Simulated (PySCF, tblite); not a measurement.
Isomers of C6H13NSi. Computed values, GFN2-xTB/tblite, gas phase, harmonic and unscaled. Against measured fundamentals such values can be off by several per cent, at times by over 20. Modes of hydrogen on silicon can be 10 to 20 % off. One conformer each.

Electronic energies: PBE0/pcSseg-1 single points on the GFN2-xTB geometries (PySCF, gas phase).

| SMILES | electronic energy, lowest = 0 (kcal/mol) |
| --- | --- |
| C#CC[C@H](CC)N[SiH3] | 42.3 |
| CC1=C[C@@H](C)[SiH2]NC1 | 0.0 |
| C=CC[C@H](C)[SiH2]N=C | 29.9 |
| CC1=C[SiH2][C@@H](C)NC1 | 15.1 |
| C=N[C@@]1([SiH3])C[C@@H]1CC | 43.9 |

Question: How do GFN2-xTB zero-point energies change the relative energies?

Answer: 
| SMILES | ZPE (kcal/mol) | of it from modes above 1550 cm⁻¹ | electronic (kcal/mol) | with ZPE, lowest = 0 (kcal/mol) | lowest mode (cm⁻¹) | rings |
| --- | --- | --- | --- | --- | --- | --- |
| CC1=C[C@@H](C)[SiH2]NC1 | 109.6 | 56.2 | 0.0 | 0.0 | 43 | 1 |
| CC1=C[SiH2][C@@H](C)NC1 | 109.8 | 56.2 | 15.1 | 15.2 | 55 | 1 |
| C=CC[C@H](C)[SiH2]N=C | 107.3 | 58.5 | 29.9 | 27.5 | 42 | 0 |
| C#CC[C@H](CC)N[SiH3] | 106.4 | 56.8 | 42.3 | 39.1 | 51 | 0 |
| C=N[C@@]1([SiH3])C[C@@H]1CC | 106.5 | 55.3 | 43.9 | 40.8 | 58 | 1 |

The zero-point energies span 3.4 kcal/mol, from `C#CC[C@H](CC)N[SiH3]` to `CC1=C[SiH2][C@@H](C)NC1`. The order is unchanged.

Question: And how do the electronic energies of GFN2-xTB itself compare?

Answer: `CC1=C[C@@H](C)[SiH2]NC1` 0.0; `CC1=C[SiH2][C@@H](C)NC1` 21.4; `C=CC[C@H](C)[SiH2]N=C` 34.0; `C#CC[C@H](CC)N[SiH3]` 25.8; `C=N[C@@]1([SiH3])C[C@@H]1CC` 33.5 kcal/mol, lowest = 0. Against the energies above, taken from the same isomer `CC1=C[C@@H](C)[SiH2]NC1`, the largest difference is 16.5 kcal/mol.

Question: What do entropy and thermal enthalpy add at 298.15 K and 1 bar (rigid rotor, harmonic oscillator, one conformer each)?

Answer: 
```csv
SMILES,point group,symmetry number,S (cal/(mol K)),H − H(0) (kcal/mol),ZPE + H − H(0) − TS (kcal/mol)
CC1=C[C@@H](C)[SiH2]NC1,C1,1,96.7,6.89,87.7
CC1=C[SiH2][C@@H](C)NC1,C1,1,95.0,6.77,88.2
C=CC[C@H](C)[SiH2]N=C,C1,1,104.2,7.70,83.9
C#CC[C@H](CC)N[SiH3],C1,1,104.9,7.79,82.9
C=N[C@@]1([SiH3])C[C@@H]1CC,C1,1,101.6,7.40,83.7
```

Wall times with 21 atoms in the input: PBE0/pcSseg-1 NMR shielding in PySCF (5 runs), 40 to 75 s each. They ran on one thread of various Arm Neoverse processors. Each time covers all that its run computed. The hosts were shared, so the times are rough.
